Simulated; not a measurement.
Isolated molecules relaxed with PBE0-D4/def2-TZVP; ΔE leaves out vibrations. CCSD(T)/CBS adds triple-zeta CCSD(T) − MP2 to the extrapolated MP2 energy (def2 sets, frozen cores). This one scheme is used for every species. Elements past krypton have def2 core potentials. For Sn outer-core shells are correlated without core-valence functions, which leaves a few kJ/mol of doubt a bond. Each species was taken in one conformer, which may not be the lowest.

Reaction (formal exchange of groups at the Sn–H bond): `C=[CH][SnH3]` + `CC(F)CCl` → `C=[CH][SnH2][CH3]` + `FCCCl`

```json
{"species": "`C=[CH][SnH3]`", "MP2/def2-QZVPP energy (Eh)": "-293.45742"}
{"species": "`CC(F)CCl`", "MP2/def2-QZVPP energy (Eh)": "-677.19808"}
{"species": "`C=[CH][SnH2][CH3]`", "MP2/def2-QZVPP energy (Eh)": "-332.70582"}
{"species": "`FCCCl`", "MP2/def2-QZVPP energy (Eh)": "-637.95545"}
```

Q: Work out ΔE.

A: ΔE = (-332.70582) + (-637.95545) − (-293.45742) − (-677.19808) = -0.00577 Eh = -15.1 kJ/mol. CCSD(T)/CBS gives -12.4 kJ/mol.

Largest T1 diagnostic among the species: 0.013.

In def2-TZVPP, CCSD(T) changes the Hartree–Fock value by −4.4 kJ/mol (the triples alone add −0.5 kJ/mol) and MP2 changes it by −8.7 kJ/mol.

Wall-clock times of runs on species here (8 to 12 atoms): PBE0-D4/def2-TZVPP single point (4 runs), 1.6 to 2.9 s each; PBE0-D4/def2-TZVP vibrational analysis (2 runs), 69 s to 1.9 min each. They ran on 2 to 4 threads of various AMD EPYC, Arm Neoverse and Intel Xeon processors (where recorded). Some hosts were shared with other jobs. The program was a development build.
